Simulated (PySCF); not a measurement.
C₂H₁₀BP, neutral, multiplicity 1.

```xyz
14

B     -0.5925     0.4659     0.0000
H     -0.4377     1.6874     0.0000
C     -1.2165    -0.1181     1.3754
H     -2.2718     0.2042     1.4331
H     -0.7294     0.2495     2.2955
H     -1.2275    -1.2224     1.4195
C     -1.2165    -0.1181    -1.3754
H     -2.2718     0.2042    -1.4331
H     -1.2275    -1.2224    -1.4195
H     -0.7294     0.2495    -2.2955
P      1.3607    -0.0342     0.0000
H      2.1494     0.4262    -1.0841
H      1.7464    -1.4019     0.0000
H      2.1494     0.4262     1.0841
```
Charge 0, spin multiplicity 1.

Geometry optimised at B3LYP-D3(BJ)/def2-SVP. The structure was generated by enumeration; whether it is a known compound was not checked.

These are HF/pcSseg-1 run with PySCF values and carry that method's errors. Non-relativistic, no solvent.

Computed absolute GIAO shielding of each atom: isotropic value and principal components (ppm):
```csv
atom,σ(iso),σ11,σ22,σ33,span
B1,133.6,119.3,137.5,143.9,24.5
H2,29.7,27.4,28.7,32.9,5.5
C3,186.1,180.2,185.4,192.6,12.4
H4,31.2,26.7,28.3,38.5,11.9
H5,31.8,27.2,29.4,38.8,11.6
H6,32.0,28.3,30.0,37.7,9.3
C7,186.1,180.2,185.4,192.6,12.4
H8,31.2,26.7,28.3,38.5,11.9
H9,32.0,28.3,30.0,37.7,9.3
H10,31.8,27.2,29.4,38.8,11.6
P11,485.0,452.0,454.2,548.9,96.9
H12,28.0,24.2,24.7,35.2,11.1
H13,28.2,24.9,25.0,34.9,10.0
H14,28.0,24.2,24.7,35.2,11.1
```
